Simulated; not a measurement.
Consider the ligand exchange at the Si–C bond: `C=C(C)[SiH2]F` + `CC(=O)O` → `CC(=O)O[SiH2]F` + `C=CC`.

Program: an electronic-structure code. Geometries: PBE0-D4/def2-TZVP. ΔE: electronic, gas phase. CBS: MP2 limit from def2 TZ/QZ plus the TZ coupled-cluster correction, frozen cores. DFT in def2-TZVPP. Each species was taken in one conformer, which may not be the lowest.

`C=C(C)[SiH2]F`:

```xyz
12

C    -0.187    1.407    0.721
C    -0.161    0.232    0.094
C    -1.392   -0.400   -0.485
Si    1.452   -0.670   -0.080
F     2.616    0.188    0.609
H     0.710    1.855    1.136
H    -1.112    1.966    0.843
H    -1.287   -0.561   -1.563
H    -1.581   -1.383   -0.039
H    -2.274    0.222   -0.319
H     1.404   -1.995    0.591
H     1.812   -0.861   -1.509
```

`CC(=O)O`:

Cartesian coordinates in Å:
```
C 0.942 0.157 0.104
C -0.512 0.133 -0.246
O -1.063 0.866 -1.020
O -1.167 -0.834 0.424
H 1.060 0.321 1.177
H 1.393 -0.809 -0.129
H 1.438 0.947 -0.453
H -2.092 -0.782 0.144
```

`CC(=O)O[SiH2]F`:

Z-matrix (Å, degrees):
```
C
C 1 1.490
H 1 1.092 2 109.5
H 1 1.092 2 109.5 3 -117.2
H 1 1.087 2 110.0 3 121.4
O 2 1.208 1 125.8 3 -121.0
O 2 1.338 1 114.0 3 58.9
Si 7 1.688 2 112.2 1 -180.0
F 8 1.592 7 102.3 2 -180.0
H 8 1.472 7 111.2 2 65.3
H 8 1.472 7 111.2 2 -65.3
```

`C=CC`:

Cartesian coordinates in Å:
```
C -0.715 -1.180 -0.126
C 0.271 -0.321 -0.346
C 0.383 1.030 0.271
H -1.535 -0.941 0.545
H -0.740 -2.151 -0.607
H 1.070 -0.606 -1.027
H 1.310 1.123 0.846
H 0.412 1.810 -0.496
H -0.456 1.236 0.938
```

CCSD(T)/CBS gives -0.99 eV.

(1) Another level gave -0.89 eV. Which?
A. PBE-D4/def2-TZVPP
B. PBE0-D4/def2-TZVPP
C. r2SCAN/def2-TZVPP
D. SCS-MP2/def2-TZVPP

Largest T1 diagnostic among the species: 0.015.

Answers

(1) B. PBE0-D4 -0.89, r2SCAN -0.96, SCS-MP2/def2-TZVPP -1.02, PBE-D4 -0.84 eV.

In def2-TZVPP, CCSD(T) changes the Hartree–Fock value by +0.12 eV (the triples alone add +0.02 eV) and MP2 changes it by +0.13 eV. From PBE to PBE0 (25 % exact exchange), in def2-TZVPP and without D4, ΔE moves by −0.05 eV.

CCSD(T)/CBS has its own doubt, a few kJ/mol and more with outer-core shells, so smaller differences from it don't rank the levels.

Wall-clock times of runs on species here (8 to 12 atoms): PBE-D4/def2-TZVPP single point (4 runs), 1.1 to 4.5 s each; PBE0-D4/def2-TZVPP single point (4 runs), 1.1 to 5.5 s each; PBE0-D4/def2-TZVP relaxation (4 runs), 17 to 55 s each; PBE0-D4/def2-TZVP vibrational analysis (3 runs), 38 s to 4.9 min each; CCSD(T)/def2-TZVPP single point (4 runs), 11 s to 7.8 min each. They ran on 2 to 4 threads of Arm Neoverse N1 or Arm Neoverse V2 (where recorded). Some hosts were shared with other jobs. The program was a development build.
